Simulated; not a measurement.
Coupled-cluster diagnostics for TiHF3.

Geometry of the singlet (PBE-D4/def2-TZVP):

```tsv
atom	x (Å)	y (Å)	z (Å)
Ti1	0.0468	0.0335	0.0061
H2	-1.3227	-0.9478	-0.1734
F3	0.2760	0.2050	1.7393
F4	-0.3537	1.5468	-0.7911
F5	1.3536	-0.8376	-0.7809
```

Correlated methods freeze 8 core orbitals; core or outer-core shells of Ti are correlated, in sets that lack core-valence functions.

Q: Estimate the CCSD(T) correlation energy, the shares of MP2 and (T), T1 and the reference's ⟨S²⟩ for: charge 0, singlet, own geometry in def2-TZVPP; and the rough time on 4 threads of Intel Xeon on a shared host.

A: 
| state | basis | correlation (eV) | MP2 share (%) | (T) share (%) | T1 | ⟨S²⟩ (pure) | wall time |
| --- | --- | --- | --- | --- | --- | --- | --- |
| charge 0, singlet, own geometry | def2-TZVPP | -33.565 | 95.8 | 4.1 | 0.025 | 0.00 (0.00) | 24 s |
Customary marks for T1 are 0.02 (closed shells), 0.045 (open shells) and about 0.05 (3d metals). T1 exceeds 0.02 in 1 of 1 rows and 0.045 in 0; the higher it lies, the less the single-reference result can be trusted.
